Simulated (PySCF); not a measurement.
Isomers of C5H7NSi. Computed with PBE0-D3(BJ)/def2-SVP geometry optimisation, gas phase in PySCF. One conformer each; no zero-point energy, no entropy. No frequencies were run at this level. Point groups hold within 0.08 Å.

Question: Rank from lowest to highest electronic energy at this level (kcal/mol).
A. `[SiH3]c1ccccn1`
B. `[SiH3]c1ccncc1`

Answer: B (0.0), A (0.7).

Neighbours under 2.5 kcal/mol apart ([SiH3]c1ccncc1 and [SiH3]c1ccccn1) can change places with a better method, another conformer or zero-point energy.

```json
{"SMILES": "[SiH3]c1ccncc1", "E (Eh)": "-538.29719", "E rel (kcal/mol)": "0.0", "dipole (D)": "1.58", "point group": "near Cs", "A, B, C (MHz)": "5668, 1484, 1193"}
{"SMILES": "[SiH3]c1ccccn1", "E (Eh)": "-538.29615", "E rel (kcal/mol)": "0.7", "dipole (D)": "2.46", "point group": "Cs", "A, B, C (MHz)": "5520, 1544, 1224"}
```

Question: How do the relative energies change in single points at KT2/pcSseg-2 (no added dispersion term) on the same geometries?

Answer: 
| SMILES | PBE0-D3(BJ)/def2-SVP (kcal/mol) | KT2/pcSseg-2 (kcal/mol) | shift |
| --- | --- | --- | --- |
| [SiH3]c1ccncc1 | 0.0 | 0.0 | 0.0 |
| [SiH3]c1ccccn1 | 0.7 | 0.7 | 0.0 |

Each column counts from its own lowest isomer. The order is unchanged; the largest shift is 0.0 kcal/mol.

Wall time of the runs with 14 atoms in the input: PBE0-D3(BJ)/def2-SVP geometry optimisation (2 runs), 21 to 66 s each; KT2/pcSseg-2 NMR shielding (2 runs), 70 to 78 s each. They ran on one thread (processor not recorded). Each time covers all that its run computed.
